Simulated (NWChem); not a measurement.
```json
[
 {"": "A", "SMILES": "F/C=C(/F)[SiH2]F", "formula": "C2H3F3Si", "geometry optimised at": "B3LYP/6-31G* (spherical d)"},
 {"": "B", "SMILES": "F[Si](F)(C=C)F", "formula": "C2H3F3Si", "geometry optimised at": "B3LYP/6-31G* (spherical d)"},
 {"": "C", "SMILES": "F[SiH2]C=C(F)F", "formula": "C2H3F3Si", "geometry optimised at": "B3LYP/6-31G* (spherical d)"},
 {"": "D", "SMILES": "C#C[C@H](C)F", "formula": "C4H5F", "geometry optimised at": "B3LYP/6-31G* (spherical d)"}
]
```

Question: Rank by dipole moment, lowest first, as NWChem gives it at B3LYP/def2-TZVP. Flexible species stand in one conformer each, which need not be the lowest.

Answer: C (0.50 D), A (1.48 D), D (1.89 D), B (2.69 D)
